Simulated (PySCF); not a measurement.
CH5AlF2O2, neutral, multiplicity 1. Atoms are numbered in the order given.

```xyz
11

Al     0.1785     0.5809    -0.1860
F      1.7768     1.0352     0.0057
F     -0.8373     1.0254     1.0749
O     -0.4728     0.4217    -1.7760
H     -0.3215     1.0186    -2.5152
C     -0.6818    -1.9755     1.0660
O      0.0368    -1.3401    -0.0136
H     -1.7363    -1.6679     1.0627
H     -0.2064    -1.6392     1.9933
H     -0.5842    -3.0646     0.9644
H     -0.3488    -1.5432    -0.8910
```
Charge 0, spin multiplicity 1.

Coordinates come from a TPSSh-D3(BJ)/def2-SVP optimisation. The structure was generated by enumeration; whether it is a known compound was not checked. One conformer was computed; it need not be the lowest.

All values below come from PBE0/def2-TZVP (PySCF).

ESP charges are fitted to the potential on shells at 1.4 to 2.0 van der Waals radii. Atomic charges (e):

| atom | Mulliken | Löwdin | meta-Löwdin | IAO | ESP fit |
|---|---|---|---|---|---|
| Al1 | 0.76 | -0.44 | 1.37 | … | 1.20 |
| F2 | -0.38 | -0.05 | -0.56 | … | -0.49 |
| F3 | -0.39 | -0.05 | -0.57 | … | -0.47 |
| O4 | -0.63 | -0.16 | -0.83 | -0.88 | -0.96 |
| H5 | 0.32 | 0.18 | 0.35 | … | 0.46 |
| C6 | -0.22 | -0.29 | -0.12 | -0.21 | -0.17 |
| O7 | -0.30 | 0.20 | -0.45 | … | -0.45 |
| H8 | 0.16 | 0.12 | 0.14 | 0.17 | 0.13 |
| H9 | 0.16 | 0.13 | 0.15 | 0.18 | 0.17 |
| H10 | 0.15 | 0.12 | 0.13 | 0.16 | 0.12 |
| H11 | 0.37 | 0.24 | 0.39 | 0.40 | 0.46 |

**Question.** What belongs in the gaps? (The exact figures need the calculation; the answer reports its results.)

**Answer.** 
- Al1, IAO: 1.48
- F2, IAO: -0.59
- F3, IAO: -0.60
- H5, IAO: 0.37
- O7, IAO: -0.48
